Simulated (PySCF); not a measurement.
C3H2F2O2, SMILES C=C1OC(F)(F)O1. Atoms are numbered in the order given.

```xyz
9

C      0.0000     0.0000     2.4903
C      0.0000     0.0000     1.1678
O     -1.0178     0.0000     0.2263
C      0.0000     0.0000    -0.7333
F      0.0000    -1.0728    -1.5127
F      0.0000     1.0728    -1.5127
O      1.0178     0.0000     0.2263
H     -0.9458     0.0000     3.0291
H      0.9458     0.0000     3.0291
```
Charge 0, spin multiplicity 1.

The structure is a stationary point at TPSSh-D3(BJ)/def2-SVP. The structure was generated by enumeration, and PubChem lists no compound with its InChIKey, so it may never have been made.

Two levels are set side by side: PBE/pcSseg-1 (PySCF) and B3LYP/pcSseg-1 (PySCF). GIAO shifts against CFCl3 (¹⁹F), H2O (¹⁷O), TMS (¹H), TMS (¹³C) at the same level; non-relativistic, no solvent, atoms listed together averaged. Differences are taken from unrounded values.

```json
[
 {"quantity": "δ(¹³C) of C1 (ppm)", "B3LYP": "67.5"},
 {"quantity": "δ(¹³C) of C2 (ppm)", "B3LYP": "169.5"},
 {"quantity": "δ(¹⁷O) of O3, O7 (ppm)", "B3LYP": "227.6"},
 {"quantity": "δ(¹³C) of C4 (ppm)", "B3LYP": "134.6"},
 {"quantity": "δ(¹⁹F) of F5, F6 (ppm)", "B3LYP": "-77.3"},
 {"quantity": "δ(¹H) of H8, H9 (ppm)", "B3LYP": "4.37"}
]
```

Q: What does PBE give, and how far is it from B3LYP? (Estimate from the structure and the level; the computed values follow.)

A: 
```tsv
quantity	PBE	PBE minus B3LYP
δ(¹³C) of C1 (ppm)	63.5	-4.0
δ(¹³C) of C2 (ppm)	166.0	-3.5
δ(¹⁷O) of O3, O7 (ppm)	234.9	7.3
δ(¹³C) of C4 (ppm)	136.5	2.0
δ(¹⁹F) of F5, F6 (ppm)	-94.9	-17.7
δ(¹H) of H8, H9 (ppm)	4.23	-0.14
```

Rough cost on one machine, each run with all the roots and properties that it gave: B3LYP against PBE within a factor of 2.
